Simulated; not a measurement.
Results of a calculation; reference values are marked as such.
All-electron atom: Es LXXXIV in [Ne] 3s2 3p4.

Code: a radial shooting solver on a logarithmic mesh with Libxc functionals. Model: non-relativistic Kohn-Sham, LB94 model potential, spin-polarised, spherical densities, point nucleus; open shells are filled with parallel spins first (spin-orbit coupling, left out, can overturn this in heavy ions); relativity is left out, which matters for an element this heavy.

Energy parts (Ry):
kinetic: 42827.5043
electron-nucleus: -88481.8312
Hartree: 3258.7948
(The LB94 potential has no energy functional, so no total or exchange-correlation energy is given.)

Orbitals (lengths in bohr, moments of r in powers of bohr; <r^-3> diverges for s and p1/2; r(max) is where P^2 peaks):
orbital,occ.,eigenvalue (Ry),<r^4>,r(max),<r^-3>,<r^2>
1s up,1,-9188.205,2.426e-07,0.01014,-,0.0003107
1s down,1,-9188.202,2.426e-07,0.01014,-,0.0003106
2s up,1,-2067.998,0.00003543,0.05444,-,0.004632
2s down,1,-2067.889,0.00003544,0.05446,-,0.004634
2p up,3,-2029.499,0.00002173,0.04207,36190,0.003387
2p down,3,-2028.978,0.00002176,0.04208,36160,0.003390
3s up,1,-864.4416,0.0008694,0.1408,-,0.02457
3s down,1,-862.9285,0.0008695,0.1408,-,0.02456
3p up,3,-849.2191,0.0007212,0.1310,9731,0.02195
3p down,1,-847.9293,0.0007203,0.1309,9771,0.02193
3d up,0,-826.3636,0.0004130,0.09999,1821,0.01591
3d down,0,-825.8700,0.0004108,0.09978,1827,0.01586
4s up,0,-473.4651,0.008762,0.2720,-,0.08021
4s down,0,-472.7790,0.008789,0.2721,-,0.08033

The highest occupied level is 3p down at -11536.7 eV. The electron density at the nucleus is 7.01e+05 e/bohr^3. Spin moment in Bohr magnetons: 2. Summed over all electrons, <r^2> = 0.1671 bohr^2, which gives a Langevin (diamagnetic) susceptibility term of -0.132 x 10^-6 cm^3/mol. For comparison, the ionisation energy in NIST's Atomic Spectra Database is 11930 eV (theoretical). In exact Kohn-Sham theory the highest level is minus the ionisation energy, but local and semilocal functionals leave it too shallow, through self-interaction and a potential that decays too fast; potentials with the right tail come closer.

The run behind this took 0.13 s of wall time on one thread (processor not recorded).
